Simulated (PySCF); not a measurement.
The calculation used PySCF 2.14.0, delta-SCF UKS SCAN, pcX-2 on the ionised atom, pcseg-1 elsewhere, spin-free X2C. Geometries: GFN2-xTB; isolated species, one conformer each. Kα1 is taken as the energy difference of the 1s-hole and 2p3/2-hole states at the ground state's geometry. The 2p values add to the ΔSCF energy of one spin-free hole a correction within the shell (spin–orbit coupling, ligand field).

```json
{"site": "silicon in `COC(=O)[SiH3]`", "Si 2p3/2 (eV)": "107.12"}
{"site": "silicon in `C=C[Si@@H](F)N=C`", "Si 2p3/2 (eV)": "107.65"}
{"site": "silicon in `O([SiH2]O)C=C`", "Si 2p3/2 (eV)": "107.85"}
```

Task: What are the Si 1s binding energies, and the Kα1 emission energies that follow?

Result: 
```csv
site,bonded to,1s (eV),2p3/2 (eV),Kα1 = 1s − 2p3/2 (eV)
silicon in `COC(=O)[SiH3]`,C and 3 H,1846.79,107.12,1739.67
silicon in `C=C[Si@@H](F)N=C`,"F, N, C and H",1847.67,107.65,1740.02
silicon in `O([SiH2]O)C=C`,2 O and 2 H,1847.90,107.85,1740.05
```

Ranges: 1s 1.11 eV, 2p3/2 0.73 eV, Kα1 0.38 eV.

Run times: 3 timed runs behind this (inputs of 11 to 12 atoms) took 31 s to 1.9 min of wall time each, on one thread of Arm Neoverse N1 (where recorded). Some hosts were shared, so the times are rough.
